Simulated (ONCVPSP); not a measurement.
## u(r) = r·R(r): atom against pseudo-atom (Th)

Columns: radius, all-electron u(r) and pseudo u(r) of the 6p shell (level -23.33 eV) of thorium in the configuration [Xe] 4f14 5d10 6s2 6p6 6d2 7s2; Wu-Cohen, scalar-relativistic, ONCV scheme, ONCVPSP 4.0.1.

| r (bohr) | all-electron | pseudo |
| --- | --- | --- |
| 0.155 | -0.0981 | 0.0132 |
| 0.310 | 0.2798 | 0.0530 |
| 0.465 | -0.2087 | 0.1189 |
| 0.620 | -0.4654 | 0.2093 |
| 0.775 | -0.3187 | 0.3197 |
| 0.930 | 0.0116 | 0.4420 |
| 1.085 | 0.3468 | 0.5649 |
| 1.240 | 0.6058 | 0.6756 |
| 1.395 | 0.7709 | 0.7624 |
| 1.550 | 0.8523 | 0.8168 |
| 1.705 | 0.8692 | 0.8353 |
| 1.860 | 0.8414 | 0.8196 |
| 2.015 | 0.7859 | 0.7756 |
| 2.170 | 0.7152 | 0.7120 |
| 2.325 | 0.6385 | 0.6379 |
| 2.480 | 0.5616 | 0.5616 |
| 2.635 | 0.4885 | 0.4884 |
| 2.790 | 0.4211 | 0.4211 |
| 2.945 | 0.3605 | 0.3605 |
| 3.100 | 0.3069 | 0.3069 |
| 3.255 | 0.2600 | 0.2600 |
| 3.410 | 0.2195 | 0.2195 |
| 3.565 | 0.1847 | 0.1847 |
| 3.720 | 0.1550 | 0.1550 |
| 3.875 | 0.1298 | 0.1297 |
| 4.030 | 0.1084 | 0.1084 |

(1) How many radial nodes do the two functions have?

(2) At about which radius was the pseudo-wave matched?

(3) Where does each function peak?

(4) Is the pseudo-wave norm-conserving?

Results:

(1) The all-electron 6p function has n − l − 1 = 4 (the table is too coarse to show those close to the nucleus); the pseudo-wave has 0, since the states of the same l below it are removed with the core.

(2) 2.55 bohr, where the columns begin to agree (steps of 0.15 bohr).

(3) Outermost all-electron maximum near 1.71 bohr, pseudo maximum near 1.71 bohr (to the table’s step).

(4) Yes: the ONCV scheme keeps the norm inside the radius equal to the all-electron one, which fixes the energy derivative of the logarithmic derivative at the level.

Time and hardware: the ONCVPSP run behind this took 6.9 s of wall time on one thread (processor not recorded).
